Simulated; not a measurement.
Db, 105 electrons, occupied as [Rn] 5f14 6d3 7s2. Calculated with a radial shooting solver on a logarithmic mesh with Libxc functionals: scalar-relativistic Kohn-Sham, PBE, spin-polarised, spherical densities, point nucleus; open shells are filled with parallel spins first (spin-orbit coupling, left out, can overturn this in heavy ions); hard spherical wall at 20 bohr.

Normalised radial functions P(r) = r R(r), r in bohr:

```
   r/bohr * 6p up (the largest magnitude, 0.994, reaches the edge; | marks zero)
0.0007862                             *
   0.0011                             *
  0.00154                             *
 0.002137                             *
 0.002991                             |*
 0.004185                             |*
 0.005809                             |*
 0.008129                             | *
  0.01138                             |  *
  0.01579                             |   *
   0.0221                             |    *
  0.03092                             |    *
  0.04293                             | *
  0.06007                          *  |
  0.08406                      *      |
   0.1167                        *    |
   0.1633                             |    *
   0.2285                             |         *
   0.3172                             *
   0.4439               *             |
   0.6161                      *      |
   0.8622                             |              *
    1.207                             |                          *
    1.675                             |                    *
    2.344                             |         *
     3.28                             | *
    4.553                             *
    6.371                             *
    8.915                             *
    12.38                             *
    17.32                             *
```

6p up: eigenvalue -37.120 eV, 4 radial nodes at r = 0.0497, 0.141, 0.317, 0.695 bohr, <r> = 1.42 bohr, 90 % of the charge inside 2.05 bohr.

Timing: the calculation behind this needed 0.58 s of wall time on one thread (processor not recorded).
